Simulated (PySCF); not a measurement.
MoOF4, SMILES [F][Mo]([F])([F])(=[O])[F], multiplicity 1.

Geometry: r2SCAN-D4/def2-SVP. The multiplicity is an assumed one; no other spin state was optimised. The structure is a trigonal bipyramid with oxygen in an axial position (C3v), not the square pyramid (C4v) that MoOF4 has in the gas phase, so the levels and their degeneracies are those of this other shape; the two shapes were not compared. The def2 effective core potentials stand for the cores of Mo; spin–orbit coupling is left out.

Level of theory: CAM-B3LYP/def2-TZVP run with PySCF.

Symmetry labels are those of the subgroup Cs that the program uses (full group C3v).

Computed valence orbital energies around the gap with their symmetry:
| orbital | symmetry | energy (eV) |
|---|---|---|
| HOMO−7 | A" | -15.36 |
| HOMO−6 | A" | -15.21 |
| HOMO−5 | A' | -15.13 |
| HOMO−4 | A' | -13.37 |
| HOMO−3 | A" | -13.37 |
| HOMO−2 | A' | -13.05 |
| HOMO−1 | A" | -13.05 |
| HOMO | A' | -12.67 |
| LUMO | A' | -3.27 |
| LUMO+1 | A" | -3.27 |
| LUMO+2 | A' | -2.61 |
| LUMO+3 | A" | -2.61 |
